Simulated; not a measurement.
A set of 12 reactions (ligand exchange), with CCSD(T)/CBS values in kJ/mol:

| reaction | ΔE |
| --- | --- |
| `PN1C[SiH2]1` + `[SeH][SiH2][SeH]` → `P[Se][SiH2][SeH]` + `C1N[SiH2]1` | -23.6 |
| `O[SiH](O)/C=C\[SiH2]F` + `S[SiH2]Cl` → `F[SiH2]S[SiH2]Cl` + `C=C[SiH](O)O` | -66.3 |
| `C[NH][AlH][SH]` + `C=N` → `C=[N][AlH][SH]` + CH₃NH₂ | 20.3 |
| `[SiH3][N]([SiH3])[Cu]` + HBr → `[Cu][Br]` + `[SiH3]N[SiH3]` | -134.5 |
| `B[CH]([GeH3])C=N` + `N=C1O[SiH2]1` → `[GeH3]/[N]=C1\O[SiH2]1` + `BCC=N` | 2.1 |
| `[OH][GeH2][SiH3]` + CH₃NH₂ → `C[NH][GeH2][OH]` + SiH₄ | -10.9 |
| `[OH][Al]([O][SiH3])[O][SiH3]` + `O[SiH3]` → `[SiH3][O][Al]([O][SiH3])[O][SiH3]` + H₂O | -26.2 |
| `[NH]=[V]([OH])([OH])[F]` + NH₃ → `[NH]=[V]([NH2])([OH])[F]` + H₂O | 33.4 |
| `FB(F)[SiH3]` + CH₃NH₂ → `CNB(F)[SiH3]` + H–F | 13.0 |
| `C=C[SiH2][SiH2]S` + `N[SiH](Cl)Cl` → `C=C[SiH2]N[SiH](Cl)Cl` + `[SiH3]S` | -57.9 |
| `PN1C[SiH2]1` + `PBS` → `PBSP` + `C1N[SiH2]1` | -7.8 |
| `C[O][Zn][O]C` + H–F → `C[O][Zn][F]` + CH₃OH | -39.1 |

Isolated molecules relaxed with PBE0-D4/def2-TZVP; ΔE leaves out vibrations. CCSD(T)/CBS is the MP2 limit (def2-TZVPP, def2-QZVPP) plus CCSD(T) − MP2 in def2-TZVPP, frozen cores. This one scheme is used for every species. Double bonds are as drawn, so ΔE can hold a change between cis and trans. Functionals use def2-TZVPP. B3LYP here is the variant with VWN-RPA as its local correlation; programs differ in this. For Br, Ge, Se, V outer-core shells are correlated without core-valence functions, which leaves a few kJ/mol of doubt a bond. Scalar relativity is left out up to krypton. One conformer a species, not always the lowest.

Give the mean, mean absolute and largest difference (level minus CCSD(T)/CBS, kJ/mol) for: r2SCAN-D4, B3LYP-D4, ωB97X-V, ωB97M-V, PBE, B3LYP, MP2/def2-TZVPP, SCS-MP2/def2-TZVPP, CCSD/def2-TZVPP, CCSD(T)/def2-TZVPP, HF/def2-QZVPP, MP2/def2-QZVPP, SCS-MP2/def2-QZVPP, MP2/CBS(def2). (Best estimate.)

Computed: 
```
             level  mean  mean absolute  largest
         r2SCAN-D4   2.9            5.1     11.0
          B3LYP-D4   1.3            3.7     -7.2
           ωB97X-V   1.4            4.5      8.2
           ωB97M-V   1.0            3.5      5.9
               PBE   5.0            9.0     25.8
             B3LYP   1.6            6.9     13.4
    MP2/def2-TZVPP   0.9            4.4     15.5
SCS-MP2/def2-TZVPP   0.5            5.5    -10.5
   CCSD/def2-TZVPP   1.1            3.2      6.9
CCSD(T)/def2-TZVPP   2.0            3.2      8.8
     HF/def2-QZVPP  -6.1           17.8    -52.5
    MP2/def2-QZVPP  -0.4            3.4     10.4
SCS-MP2/def2-QZVPP  -0.7            4.3     -8.9
     MP2/CBS(def2)  -1.1            3.1      6.7
```

The largest T1 diagnostic in the set is 0.030, for `[NH]=[V]([NH2])([OH])[F]` (customary mark 0.02).

CCSD(T)/CBS is a level of theory with its own doubt, and the functionals carry their triple-zeta basis error, so these figures describe this set and don't rank the functionals.

Wall times of runs on species here (2 to 16 atoms): PBE0-D4/def2-TZVPP single point (42 runs), 0.15 to 19 s each on 2 to 8 threads, plus one NVIDIA H100 GPU for 4 of the runs; r2SCAN-D4/def2-TZVPP single point (42 runs), 0.45 to 43 s each on 2 to 8 threads, plus one NVIDIA H100 GPU for 4 of the runs; B97M-V/def2-TZVPP single point (35 runs), 0.45 to 49 s each on 2 to 8 threads, plus one NVIDIA H100 GPU for one of the runs; CCSD(T)/def2-QZVPP single point (8 runs), 0.75 to 87 s each on 2 threads, plus one NVIDIA H100 GPU for one of the runs; CCSD(T)/def2-TZVPP single point (38 runs), 0.25 s to 7 min each on 2 to 8 threads, plus one NVIDIA H100 GPU for 8 of the runs; PBE0-D4/def2-TZVP vibrational analysis (34 runs), 0.8 s to 7.7 min each on 2 to 8 threads, plus one NVIDIA H100 GPU for one of the runs. They ran on various AMD EPYC, Arm Neoverse and Intel Xeon processors (where recorded). Some hosts and some GPUs were shared, and the program was a development build.
